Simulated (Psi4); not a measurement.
The Psi4 input:
```
memory 2 GB

molecule {
-1 1
  C    -2.80440527   -0.31983126   -0.10487125
  C    -1.31030712   -0.14421460   -0.03903161
  C    -0.45842550   -1.24544328    0.02167452
  C     0.90566386   -1.10456067    0.06658548
  C     1.54906595    0.17461857    0.05274247
  O     2.80199305    0.31401844    0.09373218
  C     0.64213935    1.27991363   -0.01033464
  C    -0.72041835    1.11651886   -0.05453417
  H    -3.14599719   -1.06490403    0.61780869
  H    -3.12362154   -0.65598717   -1.09763053
  H    -3.31364917    0.62097561    0.10767569
  H    -0.89468189   -2.24362121    0.03570709
  H     1.53818816   -1.98539958    0.11611069
  H     1.06624796    2.27906348   -0.02166704
  H    -1.36230838    1.99571769   -0.10124677
}

set basis sto-3g
set scf_type pk
set puream true
set d_convergence 1e-8
set dft_radial_points 99
set dft_spherical_points 590

energy('b3lyp5')
print_variables()
```

Question: What number of basis functions does B3LYP5/STO-3G (Psi4) give?

Answer: 47

Question: Give the total energy at the level B3LYP5/STO-3G.

Answer: -341.4947 Eh

Question: What is the nuclear repulsion energy at this geometry, whatever the functional and basis?

Answer: 332.2703 Eh

A gas-phase anion may not be bound at this level; its electronic energy then depends strongly on the basis.
